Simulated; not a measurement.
The numbers below are computed, except where a source is named.
Species: the hassium ion Hs+. Configuration: [Rn] 5f14 6d5 7s1 7p1 (not the ground configuration).

Level of theory: Dirac Kohn-Sham, BLYP, spin-unpolarised, spherical densities, finite nucleus; open shells fill j = l - 1/2 first; Fermi nuclear charge, rms radius 5.97 fm (estimated from 0.836 A^(1/3) + 0.57 fm) (a radial shooting solver on a logarithmic mesh with Libxc functionals).

Energy parts (hartree):
total: -42862.4801
kinetic: 58849.4850
electron-nucleus: -116502.8363
Hartree: 15444.9665
exchange-correlation: -654.0952

Orbitals (lengths in bohr, moments of r in powers of bohr; <r^-3> diverges for s and p1/2; r(90%) holds 90 % of the orbital's charge):
orbital  occ.  eigenvalue (hartree)  r(90%)  <r^-3>       <r^4>      <r>  small-component weight
1s1/2       2             -6375.830  0.0199       -   7.872e-08  0.01052                1.88e-01
2s1/2       2             -1272.814  0.0695       -   9.691e-06  0.04319                4.59e-02
2p1/2       2             -1237.997  0.0589       -   5.155e-06  0.03386                4.64e-02
2p3/2       4             -913.3617  0.0759   64360  0.00001385  0.04654                3.60e-02
3s1/2       2             -337.4900   0.169       -   0.0003470   0.1139                1.61e-02
3p1/2       2             -320.6468   0.161       -   0.0002824   0.1056                1.61e-02
3p3/2       4             -242.8259   0.192   17180   0.0005760   0.1282                1.30e-02
3d3/2       4             -216.3728   0.171    3105   0.0003494   0.1095                1.29e-02
3d5/2       6             -202.4683   0.179    2133   0.0004207   0.1158                1.22e-02
4s1/2       2             -94.38470   0.351       -    0.006580   0.2447                6.19e-03
4p1/2       2             -86.25293   0.349       -    0.006393   0.2404                6.11e-03
4p3/2       4             -64.41740   0.407    4944     0.01186   0.2822                4.91e-03
4d3/2       4             -51.70167   0.405   867.8     0.01141   0.2742                4.69e-03
4d5/2       6             -48.04070   0.420   575.7     0.01329   0.2855                4.43e-03
4f5/2       6             -31.31225   0.405   154.5     0.01129   0.2655                4.08e-03
4f7/2       8             -30.25235   0.412   140.9     0.01212   0.2708                3.97e-03
5s1/2       2             -23.64028   0.687       -     0.09898   0.4881                2.28e-03
5p1/2       2             -20.09062   0.707       -      0.1098   0.4979                2.18e-03
5p3/2       4             -14.03376   0.826    1362      0.2050   0.5823                1.70e-03
5d3/2       4              -8.85391   0.899   212.3      0.2853   0.6225                1.46e-03
5d5/2       6              -7.97998   0.938   137.7      0.3377   0.6491                1.36e-03
6s1/2       2              -4.18105    1.45       -       1.972    1.029                6.23e-04
6p1/2       2              -2.98776    1.59       -       2.800    1.112                5.31e-04
5f5/2       6              -2.01075    1.21   25.05      0.9703   0.7935                9.12e-04
6p3/2       4              -1.86588    1.95   233.5       6.388    1.360                3.56e-04
5f7/2       8              -1.84573    1.25   22.31       1.088   0.8143                8.72e-04
7s1/2       1              -0.58836    3.77       -       87.67    2.611                9.42e-05
6d3/2       4              -0.57879    2.86   19.95       29.22    1.884                1.81e-04
6d5/2       1              -0.50062    3.08   11.90       39.69    2.024                1.56e-04
7p1/2       1              -0.35914    4.68       -       205.6    3.186                6.07e-05
7p3/2       0              -0.25747    5.83   20.74       491.7    3.982                3.83e-05

The highest occupied level is 7p1/2 at -9.773 eV. Summed over all electrons, <r^2> = 74.73 bohr^2, which gives a Langevin (diamagnetic) susceptibility term of -59.2 x 10^-6 cm^3/mol.

The run behind this needed 0.21 s of wall time on one thread (processor not recorded).
